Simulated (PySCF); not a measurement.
I$_{2}$, charge -1, doublet, geometry from GFN2-xTB (a state made from the parent by changing its charge; the spin is typed, not shown lowest) (all electrons, no relativity); HF/3-21G in PySCF.

Starting point, a job that works:

PySCF was given this input:
```python
from pyscf import gto, scf

mol = gto.Mole()
mol.atom = '''
    I    -0.00000000   -0.00000000   -1.70776989
    I     0.00000000    0.00000000    1.70776989
'''
mol.basis = '3-21g'
mol.charge = -1
mol.spin = 1
mol.verbose = 4
mol.build()

mf = scf.UHF(mol)
mf.kernel()
```

It converges to -13774.71304 Eh.

Edit:
```diff
 mol.spin = 1
+mol.unit = 'Bohr'
 mol.build()
```

What does the program do after this edit?

unit='Bohr' was typed over coordinates in ångström. The run ends without an error, but with the wrong result: -13773.63007 Eh against -13774.71304 Eh for the correct input (679.6 kcal/mol). Signs: nuclear repulsion 822.42 Eh in place of 435.20 Eh.

Edit:
```diff
 mol.basis = '3-21g'
-mol.charge = -1
+mol.charge = 0
 mol.spin = 1
```

Predict the outcome of the edited job.

The charge was typed as 0. The program stops before any SCF cycle: `RuntimeError: Electron number 106 and spin 1 are not consistent`.

Edit:
```diff
-mf = scf.UHF(mol)
+mf = scf.RHF(mol)
 mf.kernel()
```

What does the program do after this edit?

A restricted method was typed for an open shell. The run ends without an error, but with the result of another method (restricted open-shell): -13774.71093 Eh against -13774.71304 Eh for the correct input (1.32 kcal/mol). Signs: <S^2> 0.75 in place of 0.76.

Edit:
```diff
 mol.charge = -1
-mol.spin = 1
 mol.build()
```

Predict the outcome of the edited job.

spin was left out for an open shell. The program stops before any SCF cycle: `RuntimeError: Electron number 107 and spin 0 are not consistent`.
